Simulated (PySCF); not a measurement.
# Ionisation energy of Fr⁶¹⁺ by level of theory

Fr⁶¹⁺ [Ar] 3d8 [3d3/2^4 3d5/2^4, M_J = 4] → Fr⁶²⁺ [Ar] 3d7 [3d3/2^4 3d5/2^3, M_J = 9/2], as a difference of total energies. Calculation: PySCF 2.14, in an even-tempered Gaussian basis (15 s from 19 bohr⁻², ratio 2.8; 13 p from 25 bohr⁻², ratio 2.8; 8 d from 25 bohr⁻², ratio 2.8; 3 f from 89 bohr⁻², ratio 3); the two-component X2C-1e Hamiltonian. Correlated levels: [Ne] frozen; the 72 highest virtual spinors dropped. "Screened" scales the spin-orbit matrix elements by Boettger's factors to mimic the two-electron term; Breit and QED terms are absent.

| method | ionisation energy (eV) |
| --- | --- |
| GHF (spin-free) | 6738.1 |
| GMP2 (spin-free) | 6739.3 |
| GHF (screened spin-orbit) | 6680.4 |
| GMP2 (screened spin-orbit) | 6681.6 |

Breit and QED terms and the two-electron picture change are absent.

The spin-free rows relax to the high-spin LS determinant and lack the spin-orbit shift.

The labels give the starting determinants; with spin-orbit coupling the two ends relaxed to ⟨J²⟩ = 20.00, ⟨L²⟩ = 13.38, ⟨S²⟩ = 1.81 and ⟨J²⟩ = 24.75, ⟨L²⟩ = 16.49, ⟨S²⟩ = 2.49.

For comparison: 6678 ± 12 eV (theoretical estimate listed by NIST; NIST Atomic Spectra Database, ionization energies).
